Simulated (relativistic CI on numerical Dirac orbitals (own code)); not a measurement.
As4+: computed level list

Method of calculation: Dirac-Coulomb-Breit CI, KLI orbitals optimised for each configuration, QED by a radiative potential, valence Slater integrals scaled by 0.85, configuration energies shifted to the measured levels that pair with them (semi-empirical) (own radial code, finite nucleus).

Configurations in the expansion (outside the closed core [Ar]): 3d¹⁰4s, 3d¹⁰4d, 3d¹⁰5s, 3d¹⁰4p, 3d¹⁰4f, 3d¹⁰5p, 3d⁹4s², 3d¹⁰5d, 3d¹⁰6s, 3d¹⁰6p, 3d¹⁰5f, 3d⁹4p², 3d¹⁰5g, 3d¹⁰6d, 3d⁸4s4p², 3d⁹4s4p, 3d¹⁰6f, 3d⁹4p4d, 3d⁸4s4d², 3d⁹4s4d. Levels of other configurations are missing.

The lowest level is 3d¹⁰4s ²S1/2, with 100 % of that term; Hund's rules for 3d¹⁰4s give ²S with J = 1/2, in agreement.

| No. | Configuration | Term | J | E (cm⁻¹) | % | Landé g | Lifetime (s) |
| --- | --- | --- | --- | --- | --- | --- | --- |
| 1 | 3d¹⁰4s | ²S | 1/2 | 0 | 100 | 2.002 |  |
| 2 | 3d¹⁰4p‡ | ²P° | 1/2 | 100680 | 100 | 0.666 | 4.74e-10 |
| 3 | 3d¹⁰4p‡ | ²P° | 3/2 | 104554 | 100 | 1.334 | 4.22e-10 |
| 4 | 3d¹⁰4d | ²D | 3/2 | 236910 | 100 | 0.799 | 1.26e-10 |
| 5 | 3d¹⁰4d | ²D | 5/2 | 237329 | 100 | 1.200 | 1.32e-10 |
| 6 | 3d¹⁰5s | ²S | 1/2 | 263596 | 100 | 2.002 | 1.42e-10 |
| 7 | 3d¹⁰5p‡ | ²P° | 1/2 | 297640 | 100 | 0.666 | 6.19e-10 |
| 8 | 3d¹⁰5p‡ | ²P° | 3/2 | 299008 | 100 | 1.334 | 6.48e-10 |
| 9 | 3d⁹4s²‡ | ²D | 5/2 | 307907 | 97 | 1.199 | 1.73e-07 |
| 10 | 3d⁹4s²‡ | ²D | 3/2 | 313444 | 97 | 0.799 | 9.87e-08 |
| 11 | 3d¹⁰4f‡ | ²F° | 7/2 | 333616 | 100 | 1.143 | 1.83e-10 |
| 12 | 3d¹⁰4f‡ | ²F° | 5/2 | 333630 | 100 | 0.857 | 1.81e-10 |
| 13 | 3d¹⁰5d‡ | ²D | 3/2 | 351504 | 100 | 0.799 | 4.09e-10 |
| 14 | 3d¹⁰5d‡ | ²D | 5/2 | 351684 | 100 | 1.200 | 4.32e-10 |
| 15 | 3d¹⁰6s‡ | ²S | 1/2 | 361635 | 100 | 2.002 | 1.94e-10 |
| 16 | 3d¹⁰6p‡ | ²P° | 1/2 | 377892 | 100 | 0.666 | 6.86e-10 |
| 17 | 3d¹⁰6p‡ | ²P° | 3/2 | 378558 | 100 | 1.334 | 7.38e-10 |
| 18 | 3d⁹4s4p‡ | ⁴P° | 5/2 | 385264 | 96 | 1.590 | 1.12e-06 |
| 19 | 3d⁹4s4p‡ | ⁴P° | 3/2 | 389011 | 91 | 1.688 | 3.17e-09 |
| 20 | 3d⁹4s4p‡ | ⁴F° | 7/2 | 390439 | 83 | 1.239 | 2.00e-07 |
| 21 | 3d⁹4s4p‡ | ⁴F° | 5/2 | 390688 | 72 | 1.005 | 1.47e-07 |
| 22 | 3d⁹4s4p‡ | ⁴F° | 9/2 | 391582 | 100 | 1.333 | 8.14e+00 |
| 23 | 3d⁹4s4p‡ | ⁴P° | 1/2 | 391996 | 95 | 2.571 | 4.07e-09 |
| 24 | 3d⁹4s4p‡ | ⁴F° | 3/2 | 392939 | 95 | 0.440 | 5.65e-07 |
| 25 | 3d¹⁰5f‡ | ²F° | 5/2 | 395596 | 90 | 0.867 | 5.42e-10 |
| 26 | 3d¹⁰5f‡ | ²F° | 7/2 | 395692 | 98 | 1.145 | 5.03e-10 |
| 27 | 3d¹⁰5g‡ | ²G | 7/2 | 396823 | 100 | 0.889 | 3.69e-10 |
| 28 | 3d¹⁰5g‡ | ²G | 9/2 | 396824 | 100 | 1.111 | 3.69e-10 |
| 29 | 3d⁹4s4p‡ | ²F° | 5/2 | 397627 | 64 | 0.952 | 5.00e-09 |
| 30 | 3d⁹4s4p‡ | ⁴D° | 7/2 | 398382 | 85 | 1.387 | 4.95e-08 |

Energies count from the lowest computed level; ° marks odd parity; lifetimes are radiative, by E1, M1, E2, M2, E3 decay to levels of this space only. ‡ marks configurations that were not tied to measured data.

The mean weight of the leading LS term, summed over parents, in these 30 levels is 95 %, and that of the leading jj configuration (from the same eigenvectors) 89 %.

Configurations whose levels could be paired with our table of measured levels were shifted onto them, all but the ground configuration, by the median error of their levels; single terms can still be off by 1,000 to 2,000 cm⁻¹ or more, and rates follow the energies as ν³ (E1, M1) or ν⁵ (E2). The others borrow a shift and can be off by several thousand cm⁻¹ or more. 3 of the 3 excited levels that our extract of the measured tables holds in this range could be paired (the sources list more); they are missed by 9 cm⁻¹ on average and 13 at most, after the shifts were fitted to these levels, and levels without a partner can miss by more.

LS names give the leading component of a level, which can be under half, so a name can repeat, a term be missing and a line seem to break the LS rules.

Cost: the calculation behind this took 1.8 s on one thread of Intel Xeon 6975P-C (Granite Rapids). The host was shared with other jobs, which can slow a run.
